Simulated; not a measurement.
Consider the ligand exchange at a Ge–C bond: `[CH3][GeH2][C]#CF` + H–F → `[CH3][GeH2][F]` + `C#CF`.

Gas-phase electronic energies from the program, PBE0-D4/def2-TZVP geometries. CCSD(T)/CBS is the MP2 limit (def2-TZVPP, def2-QZVPP) plus CCSD(T) − MP2 in def2-TZVPP, frozen cores. This one scheme is used for every species. DFT in def2-TZVPP. B3LYP here is the variant with VWN-RPA as its local correlation; programs differ in this. For Ge outer-core shells are correlated without core-valence functions, which leaves a few kJ/mol of doubt a bond. Scalar relativity is left out up to krypton.

Problem. Is it downhill or uphill in electronic energy at CCSD(T)/CBS, and by how much? (Best estimate.)

Solution. The program gave: Downhill: ΔE = -32.3 kJ/mol.

Problem. What do these levels give: LDA (SPW92), revPBE-D4, BHLYP-D4, ωB97X-V, B2PLYP, r2SCAN, PBE0, B3LYP, CAM-B3LYP, CCSD(T)/def2-SVP, HF/def2-TZVPP, SCS-MP2/def2-QZVPP? (Best estimate.)

Solution. The program gave: LDA (SPW92) -34.1, revPBE-D4 -35.1, BHLYP-D4 -45.4, ωB97X-V -44.7, B2PLYP -43.4, r2SCAN -43.5, PBE0 -37.4, B3LYP -50.7, CAM-B3LYP -52.5, CCSD(T)/def2-SVP -44.7, HF/def2-TZVPP -55.4, SCS-MP2/def2-QZVPP -35.4 kJ/mol.

Largest T1 diagnostic among the species: 0.013.

From BLYP to BHLYP (50 % exact exchange), in def2-TZVPP and without D4, ΔE moves by +3.3 kJ/mol. Leaving LDA and LC-ωPBE aside and taking each functional with its dispersion term where it has one, the values, not all of them listed here, spread over 17.0 kJ/mol, from CAM-B3LYP-D4 to PBE-QIDH. LDA lies +6.3 kJ/mol from PBE without D4.

Wall-clock times of runs on species here (2 to 10 atoms): revPBE-D4/def2-TZVPP single point (4 runs), 0.15 to 1.6 s each; PBE0-D4/def2-TZVP vibrational analysis (4 runs), 1.2 to 80 s each. They ran on 2 to 4 threads of AMD EPYC 7R13 or Intel Xeon 6975P-C (where recorded). Some hosts were shared, and the program was a development build.
